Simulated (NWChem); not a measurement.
C₄H₁₂Al₂F₂; SMILES of its parts [CH3][Al]([CH3])[F].[CH3][Al]([CH3])[F]

```xyz
20

Al     0.0000     1.4243     0.0000
Al     0.0000    -1.4243     0.0000
F      0.0000     0.0000     1.1863
C      1.7490     2.2771     0.0000
H      1.8846     2.9215    -0.8849
H      2.5710     1.5429     0.0000
H      1.8846     2.9215     0.8849
C     -1.7490     2.2771     0.0000
H     -1.8846     2.9215    -0.8849
H     -1.8846     2.9215     0.8849
H     -2.5710     1.5429     0.0000
F      0.0000     0.0000    -1.1863
C      1.7490    -2.2771     0.0000
H      1.8846    -2.9215    -0.8849
H      1.8846    -2.9215     0.8849
H      2.5710    -1.5429     0.0000
C     -1.7490    -2.2771     0.0000
H     -1.8846    -2.9215    -0.8849
H     -2.5710    -1.5429     0.0000
H     -1.8846    -2.9215     0.8849
```
Atoms are numbered in this order, from 1.

Program: NWChem. Coordinates come from a PBE0/def2-SVP optimisation. No frequency run checked for a minimum.

Problem. What does the run give for Hartree-Fock/cc-pVDZ? Quantities: highest occupied level (eV); orbital gap (eV).

Solution. 
| Property | Result |
|---|---|
| highest occupied level (eV) | -10.84 |
| orbital gap (eV) | 14.52 |
